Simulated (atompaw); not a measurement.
# PBE PAW (atompaw) dataset for Am, scalar-relativistic all-electron reference.

- Element: Am (Z = 95)
- Generator: atompaw 4.2.0.5
- Type: PAW
- Functional: PBE
- Relativity: scalar-relativistic
- Frozen core: [Xe] 4f14 5d10
- Valence charge: 17
- Reference configuration: 5f7 6s2 6p6 6d0 7s1.5 7p0.5
- Partial waves: 6s (bound): rc 2.10 bohr; 7s (bound): rc 3.00 bohr; 6p (bound): rc 2.00 bohr; 7p (bound): rc 3.00 bohr; 6d (bound, empty): rc 3.00 bohr; 6d channel at 1.05 Ry: rc 3.00 bohr; 5f (bound): rc 3.00 bohr; 5f channel at 1.95 Ry: rc 3.00 bohr
- Local potential: troulliermartins scheme with l = 4 at -0.5 Ry, radius 2.95 bohr
- Core correction: smooth core density matched at 1.75 bohr
- Augmentation charge: besselshape compensation charge, radius 2.60 bohr; PAW radius 3.00 bohr; waves and projectors: custom polynom2 7 10 vanderbiltortho

All-electron outer shells of the reference configuration (PBE, scalar-relativistic, ld1.x):

```tsv
shell	level (eV)	outermost node (bohr)	outermost maximum (bohr)
5p	-233.57	0.39	0.67
5d	-111.97	0.41	0.75
6s	-51.67	0.73	1.26
6p	-23.70	0.83	1.52
7s	-4.40	1.66	3.39
5f	-3.35	0.41	0.96
6d	-1.78	1.01	2.42
7p	-1.33	2.14	5.06
```

Calculated quality:

- Cutoffs needed: 25 Ry and 45 Ry (the cutoffs (Ry, on a coarse ladder) from which the occupation-weighted sum of valence levels, in a spherical-Bessel basis at the reference potential, stays within 10 and 1 mRy of its value at 400 Ry)
- Ghost test: no extra level below or beside the all-electron valence levels (s, p, d, f tested) (spherical-Bessel basis up to 400 Ry, 20 bohr box)
- Lowest eigenvalue of the overlap operator: 0.34 (s channel)
- Overlap eigenvalues printed by atompaw (projector basis): 0.131, 0.225, 0.371, 1.57, 58.3, 337, 1.39e+03, 2.38e+06
- Share of each valence orbital outside the PAW sphere: 6s 0 %, 7s 76 %, 6p 3 %, 7p 96 %, 6d 55 %, 5f 3 %

Generation and tests took about 15 s on one core of a shared server CPU.
